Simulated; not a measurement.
All-electron atom: Ba XIII in [Ar] 3d10 4s1 4p6 4d8 5d1 (not the ground configuration).

Method: Dirac Kohn-Sham, PBEsol, spin-unpolarised, spherical densities, finite nucleus; open shells fill j = l - 1/2 first; Fermi nuclear charge, rms radius 4.8378 fm; computed with a radial shooting solver on a logarithmic mesh with Libxc functionals.

Energy parts (hartree):
part                       energy
total                  -8080.0436
kinetic                 8625.9361
electron-nucleus      -19288.1230
Hartree                 2768.8089
exchange-correlation    -186.6656

Orbitals (lengths in bohr, moments of r in powers of bohr; r(max) is where P^2 peaks):
| orbital | occ. | eigenvalue (hartree) | r(max) | small-component weight |
|---|---|---|---|---|
| 1s1/2 | 2 | -1376.182 | 0.01643 | 4.28e-02 |
| 2s1/2 | 2 | -224.6953 | 0.09305 | 9.23e-03 |
| 2p1/2 | 2 | -212.2174 | 0.07107 | 9.27e-03 |
| 2p3/2 | 4 | -198.1900 | 0.07614 | 8.75e-03 |
| 3s1/2 | 2 | -54.01776 | 0.2664 | 2.80e-03 |
| 3p1/2 | 2 | -48.77861 | 0.2529 | 2.74e-03 |
| 3p3/2 | 4 | -46.05532 | 0.2640 | 2.60e-03 |
| 3d3/2 | 4 | -36.86220 | 0.2128 | 2.48e-03 |
| 3d5/2 | 6 | -36.28005 | 0.2160 | 2.44e-03 |
| 4s1/2 | 1 | -16.79099 | 0.6177 | 8.96e-04 |
| 4p1/2 | 2 | -14.84116 | 0.6271 | 8.40e-04 |
| 4p3/2 | 4 | -14.22476 | 0.6495 | 7.98e-04 |
| 4d3/2 | 4 | -10.99027 | 0.6671 | 6.82e-04 |
| 4d5/2 | 4 | -10.87647 | 0.6741 | 6.72e-04 |
| 5s1/2 | 0 | -7.36342 | 1.280 | 3.22e-04 |
| 5p1/2 | 0 | -6.64588 | 1.343 | 2.97e-04 |
| 5p3/2 | 0 | -6.47134 | 1.382 | 2.86e-04 |
| 5d3/2 | 1 | -5.31226 | 1.531 | 2.43e-04 |
| 5d5/2 | 0 | -5.27987 | 1.543 | 2.40e-04 |

The highest occupied level is 5d3/2 at -144.55 eV. The configuration is held as typed, so some empty levels lie below it. The density falls to 0.001 e/bohr^3 at r = 2.64 bohr.

The calculation behind this needed 0.16 s of wall time on one thread (processor not recorded).
